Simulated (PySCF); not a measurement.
Work out the structure from these simulated measurements.

Elements present: C, H, P and Si. Monoisotopic mass: 102.0055 u.

| Quantity | Value |
| --- | --- |
| UV, strongest line | among the 8 lowest singlet transitions: S6 at 7.05 eV (176 nm, f = 0.229) [TDDFT wB97X-D/def2-SVPD] |
| 1H NMR | chemical shifts (computed TMS as zero) by class: 5.19 (1 H), 2.02 (1 H), 1.13 (2 H), 0.40 (3 H) ppm [GIAO PBE0/pcSseg-1] |
| Polarisability | 88.0 au [wB97X-D/def2-SVPD] |
| NMR, other nuclei | isotropic shieldings of nuclei other than C and H, by class: 394 (1 Si), 611 (1 P) ppm [GIAO PBE0/pcSseg-1] |
| Triplet | lowest triplet excitation (Tamm–Dancoff): 5.13 eV [TDA wB97X-D/def2-SVPD] |
| 13C NMR | chemical shifts (computed TMS as zero) by class: 105.5 (1 C), 89.2 (1 C), -0.7 (1 C) ppm [GIAO PBE0/pcSseg-1] |
| Dipole | 0.78 D [wB97X-D/def2-SVPD] |
| Rotational structure | rotational constants A, B, C: 3.625, 2.108, 1.481 GHz [GFN2-xTB] |

The electronic properties come from PySCF, for the isolated species, density fitting. Levels stand in brackets. One conformer (not necessarily the lowest) at the GFN2-xTB geometry, without solvent, vibrations or thermal averaging. Each NMR value is the plain mean over a class of atoms that symmetry, rotation or inversion makes alike.

Problem. Which formula fits the mass and the elements?

Solution. C3H7PSi (calculated 102.0055). No other formula that holds each of these elements comes within 0.0003 u with a fitting electron parity and a possible valence count.

Problem. What is the compound? Reason from the data.

Solution. Numbering: `[CH:1]#[C:2][Si@H:3]([CH3:4])[PH2:5]`. 3 carbons fall into 3 classes; from least to most shielded: terminal alkyne carbon [C1] (105.5 ppm), alkyne carbon [C2] (89.2 ppm), Si-methyl carbon [C4] (-0.7 ppm). Hydrogen classes from least to most shielded: 1 H on an SiH silicon, Si3 (5.19 ppm), 1 H on a terminal alkyne carbon, C1 (2.02 ppm), 2 H on a three-coordinate phosphorus, P5 (1.13 ppm), 3 H on an Si-methyl carbon, C4 (0.40 ppm). The other shieldings belong to: 394 ppm, SiH silicon [Si3]; 611 ppm, three-coordinate phosphorus [P5]. The optimised geometry has point group C1 and is an asymmetric top. Structure: `C#C[Si@H](C)P`. Computed isomers that give other values at the same levels: `C[SiH](C)C#P` (13C chemical shifts (computed TMS as zero) by class: 214.9 (1 C), -0.6 (2 C) ppm); `CC#C[SiH2]P` (13C chemical shifts (computed TMS as zero) by class: 116.6 (1 C), 83.1 (1 C), 6.2 (1 C) ppm); `C[SiH2]P1C=C1` (13C chemical shifts (computed TMS as zero) by class: 122.2 (2 C), -6.3 (1 C) ppm). The assignments are read from this structure; whether some other isomer fits the data as well wasn't checked. The mirror image fits equally.

Conformer computed: `[CH:1]#[C:2][Si@H:3]([CH3:4])[PH2:5]`: H–P5–Si3–C2 -163°, H–P5–Si3–C2 -70°.

Wall-clock times with 12 atoms in the input: PBE0/pcSseg-1 NMR shielding (4 runs), 8.9 to 40 s each; TDDFT wB97X-D/def2-SVPD, 22 s. They ran on one thread of various AMD EPYC and Arm Neoverse processors (where recorded). This isn't a like-for-like benchmark. Some hosts were shared with other jobs.
